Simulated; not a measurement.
Values are calculated unless marked as measured or tabulated.
All-electron atom: Ag2+ in [Kr] 4d9 (the NIST ground configuration). Level of theory: scalar-relativistic Kohn-Sham, SCAN, spin-polarised, spherical densities, finite nucleus; open shells are filled with parallel spins first (spin-orbit coupling, left out, can overturn this in heavy ions); meta-GGA in the generalised Kohn-Sham scheme; Fermi nuclear charge, rms radius 4.5454 fm (a radial shooting solver on a logarithmic mesh with Libxc functionals).

Unscreened Slater integrals over Kohn-Sham orbitals (cm^-1). They are taken over the spin-up orbitals.

| integral | value |
|---|---|
| F0(4d,4d) | 153320 |
| F2(4d,4d) | 76276 |
| F4(4d,4d) | 49805 |
| F0(4d,4p) | 171750 |
| F2(4d,4p) | 84711 |
| G1(4d,4p) | 106590 |
| G3(4d,4p) | 65144 |
| F0(4d,4s) | 177120 |
| G2(4d,4s) | 78492 |
| F0(4p,4p) | 198160 |
| F2(4p,4p) | 104140 |
| F0(4p,4s) | 206470 |
| G1(4p,4s) | 140400 |
| F0(4s,4s) | 216040 |

Derived for the open shells (J is the average intra-shell exchange parameter used in DFT+U). 4d: Racah B = F2/49 - 5 F4/441 = 992.0 cm^-1, C = 35 F4/441 = 3953 cm^-1, C/B = 3.98, F4/F2 = 0.653, J = (F2 + F4)/14 = 9006 cm^-1.

Timing: the run behind this took 0.25 s of wall time on one thread (processor not recorded).
